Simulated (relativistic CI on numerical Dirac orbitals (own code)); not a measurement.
Line list: Electric-dipole lines, Bk90+

Method of calculation: Dirac-Coulomb-Breit CI, orbitals from a KLI potential per configuration, model QED (radiative potential, 1s self-energy scaled to tabulated hydrogen-like ionisation energies), unscaled Slater integrals (own radial code, finite nucleus).

Configuration list (outside the closed core 1s2): 2s²2p³, 2s2p⁴, 2p⁵, 2s²2p²3s, 2s²2p²3p, 2p⁴3s, 2s²2p²3d, 2p⁴3p, 2p⁴3d, 2s2p³3s, 2s2p³3p, 2s2p³3d, 2s²2p²4s, 2s²2p²4p, 2s²2p²4d, 2s²2p²4f, 2s²2p3s², 2s²2p3s3p, 2s²2p3s3d, 2s²2p²5s, 2s²2p3p², 2s²2p²5p, 2s²2p²5d, 2s²2p²5f, 2s²2p²5g, 2s²2p3p3d, 2s2p³4s, 2s2p²3s², 2s2p³4p, 2s²2p3d², 2s2p³4d, 2s2p³4f, 2s2p²3s3p, 2s2p²3s3d, 2s2p²3p², 2s2p²3p3d. Levels of other configurations are missing.

```csv
λ vac (nm),Lower,Upper,A (s⁻¹),E lower (eV),E upper (eV)
0.05473,2s²2p³ ²D°5/2 [3],2s²2p²4d ²F7/2 [220],2.56e+15,5169.5,27821.7
0.05628,2s²2p³ ⁴S°3/2 [2],2s²2p²3d ²D3/2 [145],3.75e+15,5150.0,27179.2
0.05631,2s²2p³ ²P°1/2 [4],2s²2p²3d ²D3/2 [148],4.60e+15,5256.1,27275.8
0.05634,2s²2p³ ²D°5/2 [3],2s²2p²3d ²F7/2 [144],4.68e+15,5169.5,27176.0
0.05654,2s²2p³ ²P°3/2 [1],2s²2p²3d ²D3/2 [51],5.49e+15,0.0,21929.3
0.05655,2s2p⁴ ⁴P5/2 [5],2s2p³3d ⁴P°3/2 [191],5.64e+15,5700.6,27625.4
0.05655,2s²2p³ ²P°3/2 [1],2s²2p²3d ²D5/2 [50],6.18e+15,0.0,21923.1
0.05657,2s2p⁴ ⁴P5/2 [5],2s2p³3d ⁴D°5/2 [186],4.90e+15,5700.6,27616.2
0.05660,2s2p⁴ ⁴P5/2 [5],2s²2p²4p ²F°7/2 [183],2.29e+15,5700.6,27607.5
0.05662,2s2p⁴ ²P3/2 [7],2s2p³3d ²F°5/2 [210],3.64e+15,5862.7,27760.6
0.05973,2s²2p³ ²D°5/2 [3],2s2p³3p ²F7/2 [113],1.73e+15,5169.5,25925.6
0.07227,2s2p⁴ ²D5/2 [10],2s2p³3d ²F°7/2 [257],4.79e+15,10944.1,28100.4
0.07241,2s²2p³ ²P°3/2 [8],2s²2p²3d ²P3/2 [168],6.47e+15,10430.1,27553.2
0.07242,2s²2p³ ²P°3/2 [8],2s²2p²3d ²D5/2 [166],5.54e+15,10430.1,27551.4
0.07245,2s²2p³ ⁴S°3/2 [2],2s²2p²3d ²D5/2 [59],3.92e+15,5150.0,22263.6
0.07247,2s²2p³ ²D°5/2 [3],2s²2p²3d ²F7/2 [60],7.10e+15,5169.5,22278.0
0.07250,2s²2p³ ⁴S°3/2 [2],2s²2p²3d ²F5/2 [57],2.22e+15,5150.0,22251.1
0.07253,2s²2p³ ⁴S°3/2 [2],2s²2p²3d ²P3/2 [55],2.30e+15,5150.0,22244.1
0.07258,2s²2p³ ²D°5/2 [3],2s²2p²3d ²F5/2 [57],1.74e+15,5169.5,22251.1
0.07261,2s2p⁴ ²D3/2 [12],2s2p³3d ²D°5/2 [268],3.23e+15,11059.0,28134.5
0.07262,2s2p⁴ ²P1/2 [11],2s2p³3d ²D°3/2 [265],6.13e+15,11056.9,28129.6
0.07264,2s2p⁴ ²D3/2 [12],2p⁴3p ²D°5/2 [264],3.79e+15,11059.0,28127.3
0.07269,2p⁵ ²P°3/2 [13],2p⁴3d ²D5/2 [315],3.07e+15,11667.0,28723.4
0.07270,2s²2p³ ²P°3/2 [1],2s²2p²3d ²D5/2 [20],4.57e+15,0.0,17054.7
0.07270,2s2p⁴ ⁴P5/2 [5],2s2p³3d ⁴D°7/2 [82],6.10e+15,5700.6,22754.3
0.07273,2s2p⁴ ⁴P5/2 [5],2s2p³3d ⁴D°5/2 [81],3.46e+15,5700.6,22748.9
0.07274,2s2p⁴ ²D5/2 [10],2s2p³3d ²D°5/2 [249],5.66e+15,10944.1,27989.4
0.07275,2s2p⁴ ⁴P3/2 [9],2s2p³3d ⁴D°3/2 [245],4.70e+15,10901.1,27944.3
0.07277,2s²2p³ ²P°1/2 [4],2s²2p²3d ²D3/2 [62],4.35e+15,5256.1,22293.1
0.07278,2s2p⁴ ⁴P3/2 [9],2s2p³3d ⁴D°5/2 [244],4.96e+15,10901.1,27936.4
0.07280,2s2p⁴ ²S1/2 [6],2s2p³3d ²P°3/2 [87],3.06e+15,5860.9,22890.8
0.07281,2s2p⁴ ²D5/2 [10],2s2p³3d ²F°7/2 [247],3.99e+15,10944.1,27972.1
0.07283,2s2p⁴ ²P3/2 [7],2s2p³3d ²D°5/2 [86],6.49e+15,5862.7,22885.9
0.07296,2p⁵ ²P°3/2 [13],2p⁴3d ²P3/2 [314],6.54e+15,11667.0,28661.3
0.07296,2p⁵ ²P°3/2 [13],2p⁴3d ²D5/2 [313],5.81e+15,11667.0,28660.5
0.20568,2s²2p²3p ²P°3/2 [17],2s²2p²4d ²D5/2 [77],4.77e+14,16576.7,22604.8
0.20880,2s²2p²3d ²G7/2 [49],2s²2p²4f ²H°9/2 [226],9.54e+14,21904.0,27842.1
0.20892,2s²2p²3d ²D3/2 [18],2s²2p²4f ²F°5/2 [78],1.11e+15,16696.8,22631.4
0.20936,2s2p³3d ²F°7/2 [68],2s2p³4f ²G9/2 [290],9.29e+14,22392.5,28314.7
0.21052,2s²2p³ ²D°5/2 [3],2s2p⁴ ²D3/2 [12],2.78e+14,5169.5,11059.0
0.21148,2s²2p³ ²P°3/2 [1],2s2p⁴ ²P3/2 [7],3.39e+14,0.0,5862.7
0.21877,2s2p³3d ⁴F°9/2 [80],2s2p³4f ⁴G11/2 [298],9.55e+14,22713.9,28381.2
0.22001,2s²2p²3d ²D5/2 [20],2s²2p²4f ²F°7/2 [79],8.17e+14,17054.7,22689.9
0.47548,2s²2p²4f ²F°5/2 [78],2s²2p²5g ²G7/2 [95],2.71e+14,22631.4,25239.0
0.48254,2s²2p²4f ²F°7/2 [79],2s²2p²5g ²G9/2 [96],2.86e+14,22689.9,25259.3
```

Terms are leading LS components. Brackets give the number of a level in order of energy, since labels repeat. The list gives strong lines, with weight on those to low levels, without lines whose two gauges differ by over a factor of 2.5, among the lowest 315 of 1461 levels, so that lines to higher ones, which can be the strongest, are missing. Levels whose partners in the same complex of configurations lie outside the list can be far off, and so can their lines. Rates are taken at the computed energies, electric ones in the length gauge.

At this charge energies of transitions that change n are usually good to better than 1 %, and those within a shell (Δn = 0) to a few per cent.

LS names give the leading component of a level, which can be under half, so a name can repeat, a term be missing and a line seem to break the LS rules.

The run behind this needed 2.4 s on one thread (processor not recorded).
